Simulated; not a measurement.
```yaml
crystal:
  periodic: [false, false, false]
  atoms:
    - {symbol: F, position_ang: [-1.700075, 1.744921, 1.206717]}
    - {symbol: C, position_ang: [-0.966059, 0.686813, 0.861118]}
    - {symbol: N, position_ang: [-0.219997, 0.719036, -0.121757]}
    - {symbol: Xx, position_ang: [0.812078, -0.480088, -0.772199]}
    - {symbol: F, position_ang: [0.759608, -1.840633, 0.071837]}
    - {symbol: H, position_ang: [-1.150336, -0.129133, 1.564570]}
    - {symbol: H, position_ang: [2.198070, 0.026703, -0.721862]}
    - {symbol: H, position_ang: [0.358911, -0.784719, -2.144125]}
basis:
  gaussian: {orbitals: def2-mTZVPP}
hamiltonian: {xc: {name: PBEsol}, pseudopotentials: {relativity: none}}
accuracy: high
```

```sh
$ dft run in.yaml --threads 2 --pin off --events-out ev --progress --plain --max-ram 4352MiB
```

Shortened log:

```
Error: YAML parse error: error: line 7 column 16: `Xx` is not an element symbol (H … Og, case-exact)
 --> <input>:7:16
  |
5 |     - {symbol: C, position_ang: [-0.966059, 0.686813, 0.861118]}
6 |     - {symbol: N, position_ang: [-0.219997, 0.719036, -0.121757]}
7 |     - {symbol: Xx, position_ang: [0.812078, -0.480088, -0.772199]}
  |                ^ `Xx` is not an element symbol (H … Og, case-exact)
8 |     - {symbol: F, position_ang: [0.759608, -1.840633, 0.071837]}
9 |     - {symbol: H, position_ang: [-1.150336, -0.129133, 1.564570]}
  |
```

In this input an element symbol is wrong. The program refused the input.
